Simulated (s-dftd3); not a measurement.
H₄F₂Ga₂, singlet, at a GFN2-xTB geometry (such geometries of metal compounds can be far from the true shape); D3(zero) for b97d (s-dftd3).

The s-dftd3 input:
```
$ s-dftd3 mol.xyz --zero b97d --json dftd3.json --noedisp --grad

# file mol.xyz
8

Ga     1.56446201     0.01320108     0.00068489
Ga    -1.56446201    -0.01320108    -0.00068489
F     -0.01047728     1.24119614     0.00902794
H      2.15845771     0.00795785     1.41089961
H      2.15951905     0.02847765    -1.40900930
F      0.01047728    -1.24119614    -0.00902794
H     -2.15951905    -0.02847765     1.40900930
H     -2.15845771    -0.00795785    -1.41089961
```

It wrote (shortened):

```
-----------------------------------
 s i m p l e   D F T - D 3  v1.4.0
-----------------------------------

Zero (Chai-Head-Gordon) damping: b97d-D3(0)
--------------------
  s6         1.0000
  s8         0.9090
  s9         0.0000
 rs6         0.8920
 rs8         1.0000
 alp        14.0000
--------------------

Dispersion energy:      -4.2492141392703E-03 Eh

Gradient norm:           1.6878607880318E-03 Eh/a0
--------------------------------------------------
     #    Z           dE/dx      dE/dy      dE/dz
--------------------------------------------------
     1   31 Ga   -1.084E-04 -9.144E-07 -4.744E-08
     2   31 Ga    1.084E-04  9.144E-07  4.744E-08
     3    9 F    -3.592E-06  4.255E-04  3.095E-06
     4    1 H     5.921E-04  1.253E-06  5.150E-04
     5    1 H     5.925E-04  8.743E-06 -5.144E-04
     6    9 F     3.592E-06 -4.255E-04 -3.095E-06
     7    1 H    -5.925E-04 -8.743E-06  5.144E-04
     8    1 H    -5.921E-04 -1.253E-06 -5.150E-04
--------------------------------------------------

Virial:
--------------------------------------------------
      component           x          y          z
--------------------------------------------------
          x       9.026E-03  5.932E-05  1.764E-06
          y       5.932E-05  1.997E-03 -2.536E-05
          z       1.764E-06 -2.536E-05  5.486E-03
--------------------------------------------------

[Info] JSON dump of results written to 'dftd3.json'
```
